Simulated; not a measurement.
Molecular dynamics of Si₂₁H₈Cl₄

input.yaml

```yaml
accuracy: low
crystal:
  lattice:
    - [7.67918, 0.0, 0.0]
    - [0.0, 7.67918, 0.0]
    - [0.0, 0.0, 19.2555]
  atoms:
    - { symbol: H, position: [0.409392, 0.0, 0.0519332] }
    - { symbol: H, position: [0.090608, 0.0, 0.0519332] }
    - { symbol: H, position: [0.909392, 0.0, 0.0519332] }
    - { symbol: H, position: [0.590608, 0.0, 0.0519332] }
    - { symbol: H, position: [0.409392, 0.5, 0.0519332] }
    - { symbol: H, position: [0.090608, 0.5, 0.0519332] }
    - { symbol: H, position: [0.909392, 0.5, 0.0519332] }
    - { symbol: H, position: [0.590608, 0.5, 0.0519332] }
    - { symbol: Si, position: [0.25, 0.0, 0.0968814] }
    - { symbol: Si, position: [0.75, 0.0, 0.0968814] }
    - { symbol: Si, position: [0.25, 0.5, 0.0968814] }
    - { symbol: Si, position: [0.75, 0.5, 0.0968814] }
    - { symbol: Si, position: [0.25077353, 0.25060935, 0.16293887] }
    - { symbol: Si, position: [0.75161143, 0.25036145, 0.16275172] }
    - { symbol: Si, position: [0.25026427, 0.74961509, 0.16841566] }
    - { symbol: Si, position: [0.75052926, 0.749734, 0.16815818] }
    - { symbol: Si, position: [0.00108591, 0.24450066, 0.23001277] }
    - { symbol: Si, position: [0.50166741, 0.2431476, 0.2289215] }
    - { symbol: Si, position: [3.417e-05, 0.7541515, 0.23978469] }
    - { symbol: Si, position: [0.50099447, 0.75411411, 0.23943396] }
    - { symbol: Si, position: [-0.00032992, 0.01126211, 0.30719572] }
    - { symbol: Si, position: [0.50174925, 0.01114259, 0.30675282] }
    - { symbol: Si, position: [-0.00075155, 0.49352706, 0.30516924] }
    - { symbol: Si, position: [0.50207398, 0.49168226, 0.30321894] }
    - { symbol: Si, position: [0.25110997, 0.07040656, 0.37225473] }
    - { symbol: Si, position: [0.75032272, 0.06643557, 0.37527127] }
    - { symbol: Si, position: [0.25089266, 0.35153368, 0.33568349] }
    - { symbol: Si, position: [0.75030841, 0.34795001, 0.33661471] }
    - { symbol: Si, position: [0.28456641, 0.70307319, 0.53247231] }
    - { symbol: Cl, position: [0.05864246, 0.81064656, 0.50044533] }
    - { symbol: Cl, position: [0.30725617, 0.4620422, 0.48948721] }
    - { symbol: Cl, position: [0.48826806, 0.85139799, 0.50197653] }
    - { symbol: Cl, position: [0.2841855, 0.67813506, 0.63656843] }
basis:
  ecutwfc: 420.0
kpoints:
  mp_grid: { grid: [2, 2, 1] }
hamiltonian:
  xc: lda
  pseudopotentials: { kind: paw, paw: { folder: soft_1 } }
scf:
  occupations: { method: fermi_dirac, width: 0.002 }
  lower_state_search: "off"
  max_iter: 71
md:
  timestep: 0.5
  n_steps: 120
  ensemble: nvt_nose_hoover
  temperature: 300.0
  initial_velocities: maxwell_boltzmann
  seed: 847044
  nose_hoover: { tau: 200.0, chain_length: 1 }
  constraints: [{ sites: [0, 1, 2, 3, 4, 5, 6, 7, 8, 9, 10, 11] }]
```

Command:

```bash
$ dft run input.yaml --threads 2 --pin off --max-ram 5120MiB --backend cpu --events-out ev --progress --plain --runs-dir out
```

It starts from a partly relaxed structure (largest force component 0.08 eV/Å).

Output, in part (step lines):

```
md step     0: t =     0.00 fs  T =   300.0 K  F+E_penalty+E_count = -17080.29478650 eV  E_kin = 0.814338 eV  conserved = -17079.48044851 eV  (12 SCF iters)
md step     1: t =     0.50 fs  T =   299.8 K  F+E_penalty+E_count = -17080.29417616 eV  E_kin = 0.813728 eV  conserved = -17079.48044821 eV  (7 SCF iters)
md step     2: t =     1.00 fs  T =   299.0 K  F+E_penalty+E_count = -17080.29201957 eV  E_kin = 0.811572 eV  conserved = -17079.48044715 eV  (7 SCF iters)
md step     3: t =     1.50 fs  T =   297.6 K  F+E_penalty+E_count = -17080.28833412 eV  E_kin = 0.807889 eV  conserved = -17079.48044525 eV  (7 SCF iters)
md step     4: t =     2.00 fs  T =   295.7 K  F+E_penalty+E_count = -17080.28314958 eV  E_kin = 0.802707 eV  conserved = -17079.48044255 eV  (7 SCF iters)
md step     5: t =     2.50 fs  T =   293.3 K  F+E_penalty+E_count = -17080.27650795 eV  E_kin = 0.796069 eV  conserved = -17079.48043920 eV  (2 SCF iters)
md step     6: t =     3.00 fs  T =   290.3 K  F+E_penalty+E_count = -17080.26846306 eV  E_kin = 0.788029 eV  conserved = -17079.48043506 eV  (2 SCF iters)
md step     7: t =     3.50 fs  T =   286.9 K  F+E_penalty+E_count = -17080.25908009 eV  E_kin = 0.778652 eV  conserved = -17079.48043030 eV  (2 SCF iters)
[... lines left out ...]
```

The steps, from the saved trajectory:

| time (fs) | T (K) | potential energy less start (eV) | conserved less start (meV/atom) |
| --- | --- | --- | --- |
| 0 | 300 | 0.000 | 0.00 |
| 2 | 296 | 0.012 | 0.00 |
| 4 | 283 | 0.046 | 0.00 |
| 6 | 263 | 0.100 | 0.00 |
| 8 | 239 | 0.165 | 0.00 |
| 10 | 214 | 0.234 | 0.00 |
| 12 | 190 | 0.298 | 0.00 |
| 14 | 171 | 0.350 | 0.00 |
| 16 | 158 | 0.386 | 0.01 |
| 18 | 152 | 0.402 | 0.01 |
| 20 | 153 | 0.400 | 0.00 |
| 22 | 159 | 0.383 | 0.00 |
| 24 | 169 | 0.356 | 0.00 |
| 26 | 181 | 0.326 | 0.00 |
| 28 | 191 | 0.298 | 0.00 |
| 30 | 199 | 0.278 | 0.00 |
| 32 | 202 | 0.269 | 0.00 |
| 34 | 201 | 0.272 | 0.00 |
| 36 | 196 | 0.288 | 0.00 |
| 38 | 186 | 0.314 | 0.00 |
| 40 | 174 | 0.348 | 0.00 |
| 42 | 161 | 0.385 | 0.00 |
| 44 | 147 | 0.421 | 0.00 |
| 46 | 136 | 0.454 | 0.00 |
| 48 | 126 | 0.479 | 0.00 |
| 50 | 120 | 0.497 | 0.00 |
| 52 | 117 | 0.506 | 0.00 |
| 54 | 117 | 0.508 | 0.00 |
| 56 | 119 | 0.503 | 0.00 |
| 58 | 122 | 0.494 | 0.00 |
| 60 | 127 | 0.481 | 0.00 |

The run went to its last step. The conserved energy stayed within 0.0053 meV per atom of its start (net change 0.0033 meV per atom), so the integration is sound. The mean temperature of the second half is 49 % below the set value. A run of 0.06 ps of so small a system gives no equilibrium averages. The smearing is very narrow for this mesh. Limits of this set-up: slab without dipole correction, no dispersion correction for a molecule that may bind weakly, PAW files made for another functional, low accuracy level.

Mean squared displacements from the first frame to the last: H 0.00 Å², Si 0.02 Å², Cl 0.07 Å².

Last frame:

```xyz
33
Lattice="7.6792 0.0000 0.0000 0.0000 7.6792 0.0000 0.0000 0.0000 19.2555" Properties=species:S:1:pos:R:3
H 3.144 0.000 1.000
H 0.696 0.000 1.000
H 6.983 0.000 1.000
H 4.535 0.000 1.000
H 3.144 3.840 1.000
H 0.696 3.840 1.000
H 6.983 3.840 1.000
H 4.535 3.840 1.000
Si 1.920 0.000 1.865
Si 5.759 0.000 1.865
Si 1.920 3.840 1.865
Si 5.759 3.840 1.865
Si 1.838 1.943 3.190
Si 5.740 1.931 3.150
Si 1.854 5.780 3.337
Si 5.745 5.751 3.257
Si -0.073 1.950 4.476
Si 3.738 2.007 4.502
Si -0.036 5.893 4.660
Si 3.736 5.762 4.649
Si -0.056 0.190 6.015
Si 3.763 0.115 5.782
Si -0.003 3.859 5.937
Si 3.849 3.823 6.056
Si 1.907 0.638 7.116
Si 5.629 0.518 7.317
Si 1.893 2.832 6.668
Si 5.779 2.699 6.654
Si 2.179 5.329 10.215
Cl 0.563 6.403 9.630
Cl 2.135 3.387 9.552
Cl 3.725 6.332 9.393
Cl 2.237 5.138 12.210
```

The run took 12 min on 2 threads of Arm Neoverse V2 (shared host), peak memory 1.7 GiB.
